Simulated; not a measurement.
Program: an electronic-structure code. Geometries: PBE0-D4/def2-TZVP. ΔE: electronic, gas phase. CCSD(T)/CBS adds triple-zeta CCSD(T) − MP2 to the extrapolated MP2 energy (def2 sets, frozen cores). This one scheme is used for every species. DFT in def2-TZVPP. Each species was taken in one conformer, which may not be the lowest.

`O[SiH](O)/C=C/[SiH3]` + `NBO` → `OBN[SiH3]` + `C=C[SiH](O)O`  (ligand exchange at the Si–C bond)

`O[SiH](O)/C=C/[SiH3]`:

Z-matrix (Å, degrees):
```
Si
O 1 1.645
C 1 1.850 2 108.5
O 1 1.639 2 112.6 3 116.5
H 1 1.492 2 107.4 3 -122.5
H 2 0.957 1 117.2 3 129.5
C 3 1.338 1 122.5 2 -10.5
H 3 1.091 1 118.6 2 169.6
H 4 0.958 1 118.4 2 65.7
Si 7 1.863 3 123.7 1 179.9
H 7 1.091 3 117.8 1 0.7
H 10 1.489 7 110.6 3 121.0
H 10 1.486 7 109.1 3 0.7
H 10 1.488 7 110.7 3 -119.9
```

`NBO`:

Z-matrix (Å, degrees):
```
N
B 1 1.397
H 1 1.003 2 122.7
H 1 1.006 2 122.6 3 -180.0
O 2 1.371 1 118.7 3 -180.0
H 2 1.202 1 119.9 3 -0.0
H 5 0.957 2 112.5 1 -180.0
```

`OBN[SiH3]`:

Z-matrix (Å, degrees):
```
Si
N 1 1.742
H 1 1.487 2 106.6
H 1 1.485 2 111.7 3 -119.1
H 1 1.485 2 111.6 3 119.1
B 2 1.410 1 125.7 3 -179.6
H 2 1.007 1 117.3 3 0.4
O 6 1.369 2 117.2 1 -0.0
H 6 1.201 2 121.4 1 179.9
H 8 0.957 6 113.4 2 180.0
```

`C=C[SiH](O)O`:

Z-matrix (Å, degrees):
```
Si
C 1 1.850
O 1 1.645 2 111.7
O 1 1.645 2 105.0 3 122.8
H 1 1.482 2 113.5 3 -116.0
C 2 1.331 1 123.3 3 -125.4
H 2 1.089 1 118.4 3 54.2
H 3 0.959 1 116.8 2 49.8
H 4 0.958 1 117.3 2 173.4
H 6 1.087 2 122.2 1 179.5
H 6 1.086 2 121.3 1 -0.5
```

```tsv
level	ΔE (kJ/mol)
PBE-D4	-40.3
r2SCAN-D4	-48.1
MP2/CBS(def2)	-52.8
CCSD/CBS(def2)	-53.6
```

(1) What does CCSD(T)/CBS give? (Estimate.)

Largest T1 diagnostic among the species: 0.012.

Results:

(1) The program gave: -52.0 kJ/mol. The listed levels differ from it by 11.7, 3.9, -0.8, -1.6 kJ/mol.

In def2-TZVPP, CCSD(T) changes the Hartree–Fock value by +9.4 kJ/mol (the triples alone add +1.6 kJ/mol) and MP2 changes it by +8.6 kJ/mol. From PBE to PBE0 (25 % exact exchange), in def2-TZVPP and without D4, ΔE moves by −4.1 kJ/mol.

CCSD(T)/CBS has its own doubt, a few kJ/mol and more with outer-core shells, so smaller differences from it don't rank the levels.

Wall-clock times of runs on species here (7 to 14 atoms): PBE-D4/def2-TZVPP single point (4 runs), 1.5 to 63 s each on 2 to 4 threads, plus one NVIDIA H100 GPU for one of the runs; r2SCAN-D4/def2-TZVPP single point (4 runs), 2.9 to 48 s each on 2 to 4 threads, plus one NVIDIA H100 GPU for one of the runs; PBE0-D4/def2-TZVP relaxation (4 runs), 14 s to 3 min each on 2 to 4 threads, plus one NVIDIA H100 GPU for one of the runs; PBE0-D4/def2-TZVP vibrational analysis (3 runs), 62 s to 2.1 min each on 2 to 4 threads. They ran on various AMD EPYC, Arm Neoverse and Intel Xeon processors (where recorded). Some hosts and some GPUs were shared, and the program was a development build.
